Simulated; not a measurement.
Isolated molecules relaxed with PBE0-D4/def2-TZVP; ΔE leaves out vibrations. CBS: MP2 limit from def2 TZ/QZ plus the TZ coupled-cluster correction, frozen cores. DFT in def2-TZVPP. HSE06 is defined as in plane-wave codes. For Ge outer-core shells are correlated without core-valence functions, which leaves a few kJ/mol of doubt a bond. Scalar relativity is left out up to krypton. Each species was taken in one conformer, which may not be the lowest.

`NB(Cl)[O][GeH3]` + `CN[SiH2]F` → `C[N]([GeH3])[SiH2]F` + `NB(O)Cl`  (ligand exchange at a Ge–O bond)

| level | ΔE (kcal/mol) | difference from CCSD(T)/CBS |
| --- | --- | --- |
| r2SCANh-D4 | 2.6 | 0.7 |
| CAM-B3LYP-D4 | 3.7 | 1.8 |
| B2PLYP | 3.5 | 1.6 |
| HSE06 | 2.5 | 0.6 |
| BHLYP | 4.8 | 2.9 |
| LC-ωPBE | 2.8 | 0.9 |
| RPA@PBE/def2-TZVPP | 2.0 | 0.1 |
| HF/def2-SVP | 4.4 | 2.5 |
| SCS-MP2/def2-TZVPP | 2.5 | 0.6 |
| SCS-MP2/def2-QZVPP | 2.6 | 0.7 |
| CCSD(T)/CBS | 1.9 | 0 |

Task: What do rigid-rotor, harmonic-oscillator terms from PBE0-D4/def2-TZVP frequencies (298.15 K, 1 bar) make of the CCSD(T)/CBS value? (An estimate is asked.)

Result: the program gave: ΔZPE = 0.0 kcal/mol, ΔH = +1.8 kcal/mol, ΔS = -13 J/(mol·K), ΔG = +2.7 kcal/mol. Modes under 50 cm⁻¹ make the entropy rough.

Largest T1 diagnostic among the species: 0.012.

The D4 term adds −1.2 kcal/mol with B3LYP and −0.6 kcal/mol with PBE0; it sums over pairs of atoms, weighted by their polarisabilities, and B3LYP, whose exchange is more repulsive, gets the larger term. Leaving LDA and LC-ωPBE aside and taking each functional with its dispersion term where it has one, the values, not all of them listed here, spread over 2.1 kcal/mol, from revPBE-D4 to CAM-B3LYP-D4. LDA lies −1.5 kcal/mol from PBE without D4.

B3LYP here is the variant with VWN-RPA as its local correlation; programs differ in this.

CCSD(T)/CBS has its own doubt, a few kJ/mol and more with outer-core shells, so smaller differences from it don't rank the levels.

Wall times of runs on species here (7 to 13 atoms): revPBE-D4/def2-TZVPP single point (4 runs), 1.6 to 9.5 s each on 2 to 4 threads, plus one NVIDIA H100 GPU for one of the runs; PBE0-D4/def2-TZVP vibrational analysis (4 runs), 64 s to 3.2 min each on 2 to 4 threads, plus one NVIDIA H100 GPU for one of the runs. The processor was AMD EPYC 7R13 (where recorded). Some hosts and some GPUs were shared with other jobs. The program was a development build.
